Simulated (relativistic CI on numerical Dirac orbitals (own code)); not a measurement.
**Judd-Ofelt analysis for Bk4+**

These numbers are calculated, not measured: Dirac-Coulomb-Breit CI, separate exchange-only KLI orbitals for each configuration, QED by a radiative potential, valence Slater integrals scaled by 0.85 (own radial code, finite nucleus).

Configuration 5f⁷ alone, in intermediate coupling. Take Ω₂ = 2.5, Ω₄ = 3.89, Ω₆ = 1.31 (10⁻²⁰ cm²) and refractive index n = 1.63 as given. A_ED = 64π⁴e²ν³ n(n² + 2)²/[27h(2J + 1)] Σ Ω_λ |U^λ|², in Gaussian units with ν in cm⁻¹, and A_MD is n³ times the free-ion magnetic-dipole rate; a dash marks a rate that is forbidden or under 2 % of the level's free-ion decay.

Emitting level ⁶D°7/2 at 33499 cm⁻¹ (radiative decay alone: multiphonon quenching in a host is left out, and the level can lie too high or too low):

```
     To  ν (cm⁻¹)  U² squared  U⁴ squared  U⁶ squared  Free-ion A(M1) (s⁻¹)
 ⁸S°7/2     33499      0.0250      0.0050      0.0000                  32.5
 ⁴D°7/2     13521      0.1528      0.0238      0.0107                  1.86
 ⁶P°5/2      9503      0.0000      0.0941      0.0167                  3.68
 ⁶I°7/2      8490      0.0082      0.0097      0.0001                     -
 ⁶P°3/2      6954      0.1545      0.0704      0.0000                     -
 ⁶I°9/2      6946      0.0013      0.1089      0.0392                  2.18
⁶I°17/2      5246      0.0000      0.0000      0.0441                     -
⁶I°11/2      4600      0.0289      0.0414      0.1958                     -
⁶I°13/2      3575      0.0000      0.0001      0.3748                     -
⁶I°15/2      3223      0.0000      0.1632      0.3071                     -
 ⁶D°9/2      2662      0.0265      0.0471      0.0060                     -
```

Problem. Give the rates, branching ratios and the radiative lifetime.

Solution. The rates are:

```csv
To,λ (nm),A_ED (s⁻¹),A_MD (s⁻¹),β (%)
⁸S°7/2,299,1100,141,61.6
⁴D°7/2,740,429,8.04,21.8
⁶P°5/2,1052,118,15.9,6.7
⁶I°7/2,1178,12.7,0,0.6
⁶P°3/2,1438,78.9,0,3.9
⁶I°9/2,1440,56.9,9.46,3.3
⁶I°17/2,1906,2.96,0,0.1
⁶I°11/2,2174,16.9,0,0.8
⁶I°13/2,2797,7.97,0,0.4
⁶I°15/2,3103,12.3,0,0.6
⁶D°9/2,3757,1.73,0,0.1
```

τ_rad = 4.98e-04 s. Computed level positions enter as ν³, so measured ones would change the rates. For the strongest line (299 nm) and an assumed effective width Δλ = 2.7 nm (300 cm⁻¹), the Füchtbauer-Ladenburg formula σ = λ⁴A/(8πcn²Δλ) gives a peak emission cross-section of 0.18 × 10⁻²⁰ cm².

Timing: the calculation behind this took 0.53 s (wall time) on one thread (processor not recorded).
